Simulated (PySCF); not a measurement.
HF2InS, singlet, at a GFN2-xTB geometry (such geometries of metal compounds can be far from the true shape) (core potentials on In); PBE0/def2-SVP, IEF-PCM(acetonitrile) (PySCF).

Input for PySCF:
```python
from pyscf import gto, scf, dft, solvent

mol = gto.Mole()
mol.atom = '''
    In   -0.249544    0.109158   -0.019336
    F    -2.188201   -0.274604   -0.106491
    F     0.265895    2.022063   -0.088870
    S     1.692750   -1.304385    0.160032
    H     2.444414   -0.205709    0.145195
'''
mol.basis = 'def2-svp'
mol.ecp = {'In': 'def2-svp'}
mol.charge = 0
mol.spin = 0
mol.verbose = 4
mol.build()

mf = dft.RKS(mol)
mf.xc = 'pbe0'
mf = mf.PCM()
mf.with_solvent.method = 'IEF-PCM'
mf.with_solvent.eps = 35.688
mf.kernel()
mf.analyze()
```

The log (banner, timings and long lists left out):

```
PySCF version 2.14.0

[INPUT] verbose = 4
[INPUT] num. atoms = 5
[INPUT] num. electrons = 56
[INPUT] charge = 0
[INPUT] spin (= nelec alpha-beta = 2S) = 0
[INPUT] symmetry False subgroup None
[INPUT] Mole.unit = angstrom
[INPUT] Symbol           X                Y                Z      unit          X                Y                Z       unit  Magmom
[INPUT]  1 In    -0.249544000000   0.109158000000  -0.019336000000 AA   -0.471569816028   0.206278724305  -0.036539744345 Bohr   0.0
[INPUT]  2 F     -2.188201000000  -0.274604000000  -0.106491000000 AA   -4.135100595499  -0.518926352710  -0.201238824731 Bohr   0.0
[INPUT]  3 F      0.265895000000   2.022063000000  -0.088870000000 AA    0.502468727891   3.821145276616  -0.167939960690 Bohr   0.0
[INPUT]  4 S      1.692750000000  -1.304385000000   0.160032000000 AA    3.198833897358  -2.464930410991   0.302416651166 Bohr   0.0
[INPUT]  5 H      2.444414000000  -0.205709000000   0.145195000000 AA    4.619272995053  -0.388733671358   0.274378784656 Bohr   0.0

nuclear repulsion = 240.514190827185
number of shells = 33
number of NR pGTOs = 152
number of NR cGTOs = 77
basis = def2-svp
ecp = {'In': 'def2-svp'}

******** <class 'pyscf.solvent._attach_solvent.PCMRKS'> ********
method = PCMRKS
initial guess = minao
damping factor = 0
level_shift factor = 0
DIIS = <class 'pyscf.scf.diis.CDIIS'>
diis_start_cycle = 1
diis_space = 8
diis_damp = 0
SCF conv_tol = 1e-09
SCF conv_tol_grad = None
SCF max_cycles = 50
direct_scf = True
direct_scf_tol = 1e-13
XC library pyscf.dft.libxc version 7.1.2
    S. Lehtola, C. Steigemann, M. J. T. Oliveira, and M. A. L. Marques,  SoftwareX 7, 1–5 (2018)
XC functionals = pbe0
    C. Adamo and V. Barone,  J. Chem. Phys. 110, 6158 (1999)
    M. Ernzerhof and G. E. Scuseria,  J. Chem. Phys. 110, 5029 (1999)
radial grids:
    Treutler-Ahlrichs [JCP 102, 346 (1995); DOI:10.1063/1.469408] (M4) radial grids

becke partition: Becke, JCP 88, 2547 (1988); DOI:10.1063/1.454033
pruning grids: <function nwchem_prune>
grids dens level: 3
symmetrized grids: False
atomic radii adjust function: <function treutler_atomic_radii_adjust>
small_rho_cutoff = 0
******** <class 'pyscf.solvent.pcm.PCM'> (In testing) ********

WARN: PCM is an experimental feature. It is still in testing.
Features and APIs may be changed in the future.

lebedev_order = 29 (302 grids per sphere)
eps = 35.688
frozen = False
Set gradient conv threshold to 3.16228e-05
Initial guess from minao.
tot grids = 79088
PCM E_diel = -0.197085604770629
Solvent Energy = -0.197085604770629
init E= -767.053936351604
  HOMO = -0.375065727178963  LUMO = -0.354533846374675  gap/eV = 0.55870
PCM E_diel = -0.088376555086275
Solvent Energy = -0.088376555086275
cycle= 1 E= -787.356390371841  delta_E= -20.3  |g|= 1.79  |ddm|= 12.2
  HOMO = -0.160035397256604  LUMO = -0.0275918008946075  gap/eV = 3.60397
PCM E_diel = -0.0456814238630082
Solvent Energy = -0.0456814238630082
cycle= 2 E= -787.354629188036  delta_E= 0.00176  |g|= 1.91  |ddm|= 4.74
  HOMO = -0.272554379699454  LUMO = -0.0873644017141615  gap/eV = 5.03928
PCM E_diel = -0.0241873156622519
Solvent Energy = -0.0241873156622519
cycle= 3 E= -788.073692481316  delta_E= -0.719  |g|= 0.297  |ddm|= 1.97
  HOMO = -0.288366815816646  LUMO = -0.0913465851781439  gap/eV = 5.36119
PCM E_diel = -0.0169844487037411
Solvent Energy = -0.0169844487037411
cycle= 4 E= -788.080464404759  delta_E= -0.00677  |g|= 0.234  |ddm|= 0.417
  HOMO = -0.29067739153485  LUMO = -0.0911264804974223  gap/eV = 5.43006
PCM E_diel = -0.0204819036845892
Solvent Energy = -0.0204819036845892
cycle= 5 E= -788.089883580055  delta_E= -0.00942  |g|= 0.0218  |ddm|= 0.191
  HOMO = -0.285749897874171  LUMO = -0.0891488358562  gap/eV = 5.34979
PCM E_diel = -0.020257445849168
Solvent Energy = -0.020257445849168
cycle= 6 E= -788.090006111049  delta_E= -0.000123  |g|= 0.00606  |ddm|= 0.0362
  HOMO = -0.28661482517851  LUMO = -0.0891781591846694  gap/eV = 5.37253
PCM E_diel = -0.0202636780494754
Solvent Energy = -0.0202636780494754
cycle= 7 E= -788.090014780787  delta_E= -8.67e-06  |g|= 0.00322  |ddm|= 0.00829
  HOMO = -0.286750703290768  LUMO = -0.0892240984616919  gap/eV = 5.37497
PCM E_diel = -0.0202827734844511
Solvent Energy = -0.0202827734844511
cycle= 8 E= -788.090016569285  delta_E= -1.79e-06  |g|= 0.000432  |ddm|= 0.00264
  HOMO = -0.286672750620549  LUMO = -0.0892112356854611  gap/eV = 5.37320
PCM E_diel = -0.0202806535984701
Solvent Energy = -0.0202806535984701
cycle= 9 E= -788.090016622141  delta_E= -5.29e-08  |g|= 5.56e-05  |ddm|= 0.000631
  HOMO = -0.286671846912648  LUMO = -0.0892133687843071  gap/eV = 5.37312
PCM E_diel = -0.0202799370133664
Solvent Energy = -0.0202799370133664
cycle= 10 E= -788.090016623194  delta_E= -1.05e-09  |g|= 1.19e-05  |ddm|= 7.86e-05
  HOMO = -0.286670477095764  LUMO = -0.0892129375918245  gap/eV = 5.37309
PCM E_diel = -0.0202801063946546
Solvent Energy = -0.0202801063946546
cycle= 11 E= -788.090016623243  delta_E= -4.91e-11  |g|= 1.34e-06  |ddm|= 1.76e-05
  HOMO = -0.286670907560247  LUMO = -0.0892130327284093  gap/eV = 5.37310
PCM E_diel = -0.0202800899883145
Solvent Energy = -0.0202800899883145
Extra cycle  E= -788.090016623245  delta_E= -1.59e-12  |g|= 1.29e-06  |ddm|= 3.41e-06
converged SCF energy = -788.090016623245
**** SCF Summaries ****
Total Energy =                        -788.090016623244651
Nuclear Repulsion Energy =             240.514190827185161
One-electron Energy =                -1644.164081233903744
Two-electron Energy =                  615.580153873462223
Two-electron Coulomb Energy =          679.071021597321078
DFT Exchange-Correlation Energy =      -63.490867723858806
HOMO-LUMO gap [eV] =                     5.373102454737983
**** MO energy ****
MO #1   energy= -89.0209699586417  occ= 2
MO #2   energy= -24.7209936518267  occ= 2
MO #3   energy= -24.7098449735581  occ= 2
MO #4   energy= -8.02089714550745  occ= 2
MO #5   energy= -5.96188135799394  occ= 2
MO #6   energy= -5.96026885811892  occ= 2
MO #7   energy= -5.95402097899115  occ= 2
MO #8   energy= -4.75616320869933  occ= 2
MO #9   energy= -3.1576119643192   occ= 2
MO #10  energy= -3.14957852073044  occ= 2
MO #11  energy= -3.14824704221217  occ= 2
MO #12  energy= -1.118274540719    occ= 2
MO #13  energy= -1.10864051403095  occ= 2
MO #14  energy= -0.833605783466317 occ= 2
MO #15  energy= -0.824624654097097 occ= 2
MO #16  energy= -0.823607156215531 occ= 2
MO #17  energy= -0.819774537137706 occ= 2
MO #18  energy= -0.815468729435206 occ= 2
MO #19  energy= -0.738294673792893 occ= 2
MO #20  energy= -0.463836531530564 occ= 2
MO #21  energy= -0.422382655518449 occ= 2
MO #22  energy= -0.402631318377951 occ= 2
MO #23  energy= -0.388456048455488 occ= 2
MO #24  energy= -0.388437260344628 occ= 2
MO #25  energy= -0.374697343216388 occ= 2
MO #26  energy= -0.373529695220448 occ= 2
MO #27  energy= -0.336890917837842 occ= 2
MO #28  energy= -0.286670907560247 occ= 2
MO #29  energy= -0.0892130327284093 occ= 0
MO #30  energy= -0.0224262982538666 occ= 0
MO #31  energy= 0.0368193001545321 occ= 0
MO #32  energy= 0.0548698549759199 occ= 0
MO #33  energy= 0.0790467229613558 occ= 0
MO #34  energy= 0.177340381621327  occ= 0
MO #35  energy= 0.181057433300935  occ= 0
MO #36  energy= 0.221710305403169  occ= 0
Dipole moment(X, Y, Z, Debye):  2.00067, -1.33217,  0.17877
```
